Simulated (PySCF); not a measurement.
Intended: H2Ga, doublet, at a GFN2-xTB geometry (such geometries of metal compounds can be far from the true shape) (the spin is typed, not shown lowest), B3LYP/def2-SVP (PySCF).

Here is a job for PySCF.
```python
from pyscf import gto, scf, dft

mol = gto.Mole()
mol.atom = '''
    Ga    0.05144791    0.01309187    0.03530349
    H    -0.52007380   -1.67523193   -0.40542734
    H    -1.07481131    1.26938408   -0.68898100
'''
mol.basis = 'def2-svp'
mol.spin = 1
mol.verbose = 4
mol.build()

mf = dft.UKS(mol)
mf.xc = 'b3ylp'
mf.kernel()
```

Output, abridged:

```
[INPUT] Mole.unit = angstrom
[INPUT] Symbol           X                Y                Z      unit          X                Y                Z       unit  Magmom
[INPUT]  1 Ga     0.051447910000   0.013091870000   0.035303490000 AA    0.097222459581   0.024740048758   0.066713927341 Bohr   0.0
[INPUT]  2 H     -0.520073800000  -1.675231930000  -0.405427340000 AA   -0.982797046562  -3.165729542827  -0.766146636011 Bohr   0.0
[INPUT]  3 H     -1.074811310000   1.269384080000  -0.688981000000 AA   -2.031099011485   2.398788258083  -1.301985395029 Bohr   0.0

nuclear repulsion = 18.0445183095977
number of shells = 18
number of NR pGTOs = 88
number of NR cGTOs = 42
basis = def2-svp
ecp = {}

******** <class 'pyscf.dft.uks.UKS'> ********
method = UKS
initial guess = minao
damping factor = 0
level_shift factor = 0
DIIS = <class 'pyscf.scf.diis.CDIIS'>
diis_start_cycle = 1
diis_space = 8
diis_damp = 0
SCF conv_tol = 1e-09
SCF conv_tol_grad = None
SCF max_cycles = 50
direct_scf = True
direct_scf_tol = 1e-13
number electrons alpha = 17  beta = 16
XC library pyscf.dft.libxc version 7.1.2
    S. Lehtola, C. Steigemann, M. J. T. Oliveira, and M. A. L. Marques,  SoftwareX 7, 1–5 (2018)
XC functionals = b3ylp
Traceback (most recent call last):
  File "input.py", line 16, in <module>
  File "<string>", line 2, in kernel
  File "site-packages/pyscf/scf/hf.py", line 2089, in scf
  File "site-packages/pyscf/dft/uks.py", line 184, in dump_flags
  File "site-packages/pyscf/dft/rks.py", line 367, in dump_flags
  File "site-packages/pyscf/dft/libxc.py", line 301, in xc_reference
  File "site-packages/pyscf/dft/libxc.py", line 1435, in _get_xc
  File "site-packages/pyscf/dft/libxc.py", line 1426, in _get_system_xc
  File "site-packages/pyscf/dft/libxc.py", line 1279, in __init__
  File "site-packages/pyscf/dft/libxc.py", line 686, in parse_xc
  File "site-packages/pyscf/dft/libxc.py", line 637, in parse_token
KeyError: "LibXCFunctional: name 'B3YLP' not found."
```

Question: What went wrong, and how is it mended?

Answer: The functional is misspelt as b3ylp. The program stops before any SCF cycle: `KeyError: "LibXCFunctional: name 'B3YLP' not found."`. Mend: type b3lyp.
```diff
 mf = dft.UKS(mol)
-mf.xc = 'b3ylp'
+mf.xc = 'b3lyp'
 mf.kernel()
```
The mended run converges to -1925.77684 Eh.
